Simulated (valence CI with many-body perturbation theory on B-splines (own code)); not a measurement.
The numbers below are computed, except where a source is named.
**Sensitivity of CI+MBPT for Es XXXV**

Level of theory: configuration interaction combined with many-body perturbation theory (CI+MBPT): five valence electrons over a frozen Dirac-Fock core [Kr] 4d10 4f14, radial functions for each j: 6 s, 6 p, 5 d, 3 f, 1 g, with the one-electron correlation potential Σ1 (screened to all orders), the two-electron term Σ2, the three-electron term Σ3, Breit, model QED; selected single and double excitations, second order for the rest, scaled by the run's own slope (own B-spline code, finite nucleus).

No measured spectrum was set against this ion. As an estimate, large intervals hold to a few tenths of a per cent, small ones and those within an open d or f shell to about a per cent. The list stops below the first excitations out of the core.

The reference run has the lowest level (5s^2 5p1/2^2 5p3/2) J=3/2 and an ionisation energy of 1169.71 eV. Its largest variational space holds 10000 state functions.

Levels are named by their leading jj configuration (3d3/2^4 stands for four electrons in 3d with j = 3/2), which in mixed levels can hold well under half, so a name can repeat and another be missing.

Changed runs:
A. highest l in the core sums 6 → 4
B. scale of Σ1 1 → 0; scale of Σ2 1 → 0; three-electron term on → off; shift of the energy in Σ1 (hartree) 0 → 8.45
C. selection threshold (hartree) 2e-08 → 2e-07
D. Davidson tolerance 2e-05 → 0.03 (bad on purpose)

Excitation energies of the reference run in cm⁻¹, and shifts in cm⁻¹:

| Level | Reference | A | B | C | D |
| --- | --- | --- | --- | --- | --- |
| (5s^2 5p1/2 5p3/2^2) J=3/2 | 885749 | +1936 | -11962 | -0.2 | +0.1 |
| (5s^2 5p1/2 5p3/2^2) J=5/2 | 915900 | +2303 | -10890 | -0.5 | +0.2 |
| (5s^2 5p1/2 5p3/2^2) J=1/2 | 955175 | +2731 | -9494 | +0.1 | 0 |
| (5s^2 5p1/2^2 5d3/2) J=3/2 | 1020630 | +1862 | -2990 | +0.1 | +0.1 |
| (5s^2 5p1/2^2 5d5/2) J=5/2 | 1221390 | +2416 | -982 | +0.1 | +0.2 |
| (5s 5p1/2^2 5p3/2^2) J=5/2 | 1550100 | +1707 | -12337 | +0.1 | +0.2 |
| (5s 5p1/2^2 5p3/2^2) J=1/2 | 1633600 | +2291 | -8218 | +0.3 | 0 |
| (5s 5p1/2^2 5p3/2^2) J=3/2 | 1641280 | +1798 | -4685 | +0.1 | +0.1 |
| (5s^2 5p3/2^3) J=3/2 | 1846860 | +4731 | -21285 | -0.1 | +0.2 |
| Ionisation energy (eV) | 1169.71 | +1.27 | -2.96 | +5e-05 | 0 |

Time and hardware: 5 timed runs behind this took 49 to 70 s of wall time each (median 65 s), on one thread of Arm Neoverse V2. The hosts were shared, so the times are rough.
